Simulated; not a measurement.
## Nudged elastic band run: AlF3H6N2

Input file:

```yaml
crystal:
  periodic: [false, false, false]
  atoms:
    - { symbol: Al, position_ang: [-0.126888, -1.659846, 0.474709] }
    - { symbol: "N", position_ang: [-1.125119, -0.154234, -0.36336] }
    - { symbol: F, position_ang: [-0.069344, -2.809309, -0.763809] }
    - { symbol: F, position_ang: [-1.059397, -2.01969, 1.838195] }
    - { symbol: H, position_ang: [1.475322, 0.944354, 0.258989] }
    - { symbol: F, position_ang: [1.384337, -0.940767, 0.830888] }
    - { symbol: H, position_ang: [-0.4781, 0.704732, -0.397827] }
    - { symbol: "N", position_ang: [0.946797, 1.712648, -0.192195] }
    - { symbol: H, position_ang: [-1.970379, 0.086666, 0.171869] }
    - { symbol: H, position_ang: [-1.425856, -0.383829, -1.320321] }
    - { symbol: H, position_ang: [1.500362, 2.016996, -1.004061] }
    - { symbol: H, position_ang: [0.948066, 2.502282, 0.467023] }
basis:
  gaussian: { orbitals: def2-SVP }
hamiltonian:
  xc: revpbe
  dispersion: d4
neb:
  order_check: false
  images: 9
  f_tol: 0.05
  max_iterations: 60
  initial_path: linear
  final_atoms:
    - { symbol: Al, position_ang: [-0.12489322, -1.69701212, 0.4874087] }
    - { symbol: "N", position_ang: [-1.06120718, -0.12021908, -0.34018575] }
    - { symbol: F, position_ang: [-0.09777434, -2.79130278, -0.79671197] }
    - { symbol: F, position_ang: [-1.12219434, -2.04217659, 1.80388535] }
    - { symbol: H, position_ang: [1.50585371, 0.93908114, 0.27721245] }
    - { symbol: F, position_ang: [1.37036164, -0.97522748, 0.86871592] }
    - { symbol: H, position_ang: [-0.39316134, 0.68518864, -0.35380374] }
    - { symbol: "N", position_ang: [1.35375481, 1.88110851, -0.106279] }
    - { symbol: H, position_ang: [-1.89615249, 0.15734269, 0.1946623] }
    - { symbol: H, position_ang: [-1.35810711, -0.31317546, -1.30701394] }
    - { symbol: H, position_ang: [1.19862584, 1.87740443, -1.11671922] }
    - { symbol: H, position_ang: [0.62469504, 2.3989911, 0.3889289] }
```

Launched with:

```bash
$ dft run input.yaml --threads 2 --pin off --max-ram 3072MiB --backend cpu --events-out ev --progress --plain --runs-dir out
```

Output, in part (warnings, iteration lines, the closing report on the highest movable image, with atoms numbered from 0):

```
NEB end point (image 0): max|allowed force component| = 6.619e-3 eV/Å (the criterion of neb.relax_end_points is 1.000e-2)
NEB end point (image 10): max|allowed force component| = 2.245e-2 eV/Å (the criterion of neb.relax_end_points is 1.000e-2)
NEB iter   1: max|band force component| = 3.867e0 eV/Å  barrier→ = 0.6554 eV  barrier← = 0.1875 eV  Δτ_max = 0.1250 Å  (308 SCF iters)
NEB iter   2: max|band force component| = 1.120e0 eV/Å  barrier→ = 0.4716 eV  barrier← = 0.0037 eV  Δτ_max = 0.0701 Å  (252 SCF iters)
NEB iter   3: max|band force component| = 2.977e-1 eV/Å  barrier→ = 0.4707 eV  barrier← = 0.0028 eV  CI = image 9  Δτ_max = 0.0491 Å  (257 SCF iters)
NEB iter   4: max|band force component| = 1.493e-1 eV/Å  barrier→ = 0.4701 eV  barrier← = 0.0022 eV  CI = image 9  Δτ_max = 0.0231 Å  (260 SCF iters)
NEB iter   5: max|band force component| = 5.200e-2 eV/Å  barrier→ = 0.4692 eV  barrier← = 0.0013 eV  CI = image 9  Δτ_max = 0.0040 Å  (253 SCF iters)
NEB iter   6: max|band force component| = 3.053e-2 eV/Å  barrier→ = 0.4692 eV  barrier← = 0.0012 eV  CI = image 9  Δτ_max = 0.0000 Å  (461 SCF iters)
Total energy: -17817.30910398 eV, -654.7740325655 hartree
Atom 0 at    -0.138749    -1.689872     0.487244 Å, force    -0.010430    -0.002518    -0.003209 eV/Å
Atom 1 at    -1.060073    -0.110671    -0.344227 Å, force     0.002103    -0.003998     0.001531 eV/Å
Atom 2 at    -0.134805    -2.804647    -0.780070 Å, force    -0.000084     0.000006     0.000152 eV/Å
Atom 3 at    -1.119563    -2.011686     1.822569 Å, force     0.000434     0.000826     0.000725 eV/Å
Atom 4 at     1.504737     0.900995     0.269068 Å, force     0.000869     0.003794    -0.000210 eV/Å
Atom 5 at     1.373037    -0.988093     0.845424 Å, force     0.008683     0.004421     0.000763 eV/Å
Atom 6 at    -0.378117     0.690533    -0.356155 Å, force    -0.001076     0.001317     0.000189 eV/Å
Atom 7 at     1.318099     1.835659    -0.111266 Å, force    -0.001133    -0.007104     0.000682 eV/Å
Atom 8 at    -1.893084     0.176259     0.188528 Å, force    -0.000577     0.000055    -0.000446 eV/Å
Atom 9 at    -1.358066    -0.301778    -1.311062 Å, force     0.001164     0.001340    -0.000243 eV/Å
Atom 10 at     1.226934     1.895073    -1.124196 Å, force    -0.005705     0.006763     0.016787 eV/Å
Atom 11 at     0.659452     2.408229     0.414242 Å, force     0.005751    -0.004902    -0.016720 eV/Å
Dipole moment:    -0.652714     1.018022    -0.557674 e Å
```

The run converged. The top lies less than 8 meV above the higher end, about what the thresholds resolve: that end is a shoulder or a very shallow well. Another band between the same ends (9 images) ends at a top of the same energy, where a vibrational analysis finds 1 clearly imaginary mode.

Final band:

```
image  path coordinate (Å)  energy (eV)
    0                 0.00         0.00
    1                 0.09         0.00
    2                 0.18         0.01
    3                 0.28         0.03
    4                 0.37         0.08
    5                 0.46         0.17
    6                 0.55         0.30
    7                 0.64         0.40
    8                 0.73         0.46
    9                 0.82         0.47
   10                 0.92         0.47
```

Time of the run: 2.1 min on 2 threads of Arm Neoverse V2, with other jobs on the host, peak memory 0.14 GiB.
